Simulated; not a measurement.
Values are calculated unless marked as measured or tabulated.
Trend from Fe2+ to Hs2+: ionisation energy by Delta-SCF between NIST ground configurations, and size. Code: a radial shooting solver on a logarithmic mesh with Libxc functionals. Model: non-relativistic Kohn-Sham, SCAN, spin-polarised, spherical densities, point nucleus; open shells are filled with parallel spins first (spin-orbit coupling, left out, can overturn this in heavy ions); meta-GGA in the generalised Kohn-Sham scheme.

species      configuration  configuration of the ion  IE (eV)  NIST (eV)       kind  outermost  <r> outermost (bohr)  r at 0.001 e/bohr^3 (bohr)
Fe2+              [Ar] 3d6                  [Ar] 3d5   30.140      30.65       exp.         3d                  1.12                        3.00
Ru2+              [Kr] 4d6                  [Kr] 4d5   28.000     28.470  semi-emp.         4d                  1.53                        3.43
Os2+         [Xe] 4f14 5d6             [Xe] 4f14 5d5   27.006         25     theory         5d                  1.68                        3.58
Hs2+     [Rn] 5f14 6d5 7s1         [Rn] 5f14 6d4 7s1   32.782       29.3  semi-emp.         7s                  3.00                        4.16

Reference values: NIST Atomic Spectra Database (exp. = measured, semi-emp. = semi-empirical, theory = theoretical value adopted there). Relativity is left out here, which matters for elements this heavy. Open shells are spherical and high-spin; term and fine-structure splittings are not resolved.

Run times: 8 timed runs behind this took 0.11 to 0.25 s of wall time each (median 0.17 s), on one thread (processor not recorded).
